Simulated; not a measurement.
Si3C5, relaxed as a triplet with UKS PBE-D4/def2-SVP, starting from the PBE-D4/def2-SVP geometry of the neutral singlet. Force threshold 0.02 eV/Å.

At PBE-D4/def2-SVP a singlet of charge 0 lies 1.63 eV below the triplet, each at its own geometry. The structure comes from a short search, and lower isomers may exist.

Start:

Cartesian coordinates in Å:
```
Si 2.583 -0.249 0.074
Si -0.187 -2.508 -0.646
Si -1.862 2.143 0.444
C 0.709 -0.816 -0.169
C 1.023 0.579 0.201
C -1.288 0.428 0.040
C -0.216 1.302 0.319
C -0.763 -0.878 -0.263
```

Q: Estimate the energy that the relaxation releases and the steps that it takes.

A: 0.14 eV, in 6 steps; 12 s on 4 threads of Arm Neoverse V1 on a shared host. No frequencies were taken in this run, so the end may be a saddle point.

Q: Does the start keep its bonding and symmetry?

A: By distances, no bond broke or formed. The bond that changes most is C6–C7, from 1.41 to 1.47 Å (atoms count from 1). Point group C2v at the start, C2v at the end, both within 0.05 Å.

Q: Predict the relaxed structure.

A: 
```xyz
8

Si    2.550   -0.319    0.055
Si   -0.111   -2.488   -0.637
Si   -1.851    2.130    0.442
C     0.678   -0.780   -0.162
C     1.024    0.621    0.212
C    -1.299    0.399    0.032
C    -0.184    1.308    0.322
C    -0.806   -0.871   -0.264
```
Bond lengths: 6 × C–Si 1.80 to 1.94 Å; 5 × C–C 1.39 to 1.49 Å.
